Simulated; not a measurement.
`[CH3][Sc]([CH3])[OH]` + `OCN[SiH2]O` → `[CH3][Sc]([OH])[OH]` + `C[SiH2]NCO`  (redistribution)

Isolated molecules relaxed with PBE0-D4/def2-TZVP; ΔE leaves out vibrations. CCSD(T)/CBS is the MP2 limit (def2-TZVPP, def2-QZVPP) plus CCSD(T) − MP2 in def2-TZVPP, frozen cores. For Sc outer-core shells are correlated without core-valence functions, which leaves a few kJ/mol of doubt a bond. Scalar relativity is left out up to krypton. One conformer a species, not always the lowest.

`[CH3][Sc]([CH3])[OH]`:

Cartesian coordinates in Å:
```
C -0.621 -0.277 1.851
Sc -0.387 -0.140 -0.328
C 1.516 0.645 -1.093
O -1.739 -0.694 -1.478
H -1.455 0.329 2.229
H -0.815 -1.302 2.194
H 0.284 0.068 2.370
H 1.417 1.276 -1.984
H 2.202 -0.168 -1.370
H 2.034 1.239 -0.328
H -2.435 -0.976 -2.064
```

`OCN[SiH2]O`:

Z-matrix (Å, degrees):
```
C
N 1 1.419
O 1 1.433 2 109.8
H 1 1.096 2 110.3 3 -121.2
H 1 1.097 2 109.0 3 119.7
Si 2 1.729 1 118.9 3 -62.6
H 2 1.010 1 112.8 3 80.1
H 3 0.962 1 108.8 2 175.8
O 6 1.645 2 114.3 1 71.6
H 6 1.479 2 109.0 1 -170.1
H 6 1.487 2 104.5 1 -50.0
H 9 0.962 6 113.1 2 -39.7
```

`[CH3][Sc]([OH])[OH]`:

Cartesian coordinates in Å:
```
C -0.865 0.827 -1.031
Sc 0.350 -0.306 0.414
O -0.586 -1.126 1.805
O 2.188 -0.369 0.095
H -1.679 1.383 -0.549
H -1.347 0.146 -1.747
H -0.280 1.541 -1.622
H -0.911 -1.600 2.564
H 3.131 -0.497 0.071
```

`C[SiH2]NCO`:

Z-matrix (Å, degrees):
```
C
Si 1 1.868
H 1 1.094 2 110.5
H 1 1.093 2 111.0 3 -119.7
H 1 1.093 2 111.1 3 120.0
N 2 1.722 1 115.4 3 179.3
H 2 1.491 1 108.3 3 59.3
H 2 1.488 1 109.2 3 -60.7
C 6 1.429 2 125.2 1 -78.0
H 6 1.008 2 120.2 1 91.8
O 9 1.408 6 113.1 2 -123.8
H 9 1.100 6 107.9 2 -0.7
H 9 1.095 6 112.4 2 118.0
H 11 0.962 9 107.1 6 51.5
```

```tsv
species	HF/def2-QZVPP energy (Eh)
`[CH3][Sc]([CH3])[OH]`	-914.57949
`OCN[SiH2]O`	-535.26452
`[CH3][Sc]([OH])[OH]`	-950.50938
`C[SiH2]NCO`	-499.36693
```

Task: Work out ΔE.

Result: ΔE = (-950.50938) + (-499.36693) − (-914.57949) − (-535.26452) = -0.03230 Eh = -20.3 kcal/mol. CCSD(T)/CBS gives -21.5 kcal/mol.

Largest T1 diagnostic among the species: 0.015.

In def2-TZVPP, CCSD(T) changes the Hartree–Fock value by −1.5 kcal/mol (the triples alone add −0.3 kcal/mol) and MP2 changes it by −2.1 kcal/mol. From PBE to PBE0 (25 % exact exchange), in def2-TZVPP and without D4, ΔE moves by +0.9 kcal/mol.

Wall times of runs on species here (9 to 14 atoms): PBE0-D4/def2-TZVPP single point (4 runs), 2.4 to 2.6 s each; MP2/def2-QZVPP single point (4 runs), 14 to 20 s each; PBE0-D4/def2-TZVP relaxation (4 runs), 17 to 70 s each; PBE0-D4/def2-TZVP vibrational analysis (2 runs), 96 s to 1.8 min each; CCSD(T)/def2-TZVPP single point (4 runs), 2.1 to 2.5 min each. They ran on 4 threads of various Arm Neoverse and Intel Xeon processors. The hosts were shared, and the program was a development build.
